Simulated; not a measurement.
Starting geometry of a relaxation: HfCl4, start shape: tetrahedral.

```xyz
5

Hf     0.0000     0.0000     0.0000
Cl     0.0000     0.0000     2.7943
Cl     2.6345     0.0000    -0.9314
Cl    -1.3173     2.2816    -0.9314
Cl    -1.3173    -2.2816    -0.9314
```
Charge 0, spin multiplicity 1.

Describe the outcome of relaxing it with PBE0/def2-TZVP with def2 ECPs, restricted as run.

After 6 energy evaluations the energy has fallen by 112.6 kcal/mol and the intended bonds are there, in a shape that is tetrahedral. The end point (Td): minimum.

Final distances Hf1–Cl2 2.319 Å, Hf1–Cl3 2.319 Å, Hf1–Cl4 2.319 Å, Hf1–Cl5 2.319 Å; angles at Hf1 109, 109, 109, 109, 109, 109°.

Spin–orbit coupling is left out, which matters for heavy atoms. Bonds are judged by distance (1.2 times the sum of covalent radii, 1.32 for bridging hydrogen, 1.5 where pieces are held stiffly; atoms across a flat four-ring of two O, N, S or halogen bridges, and doubly bridged s-block atoms, are not joined).
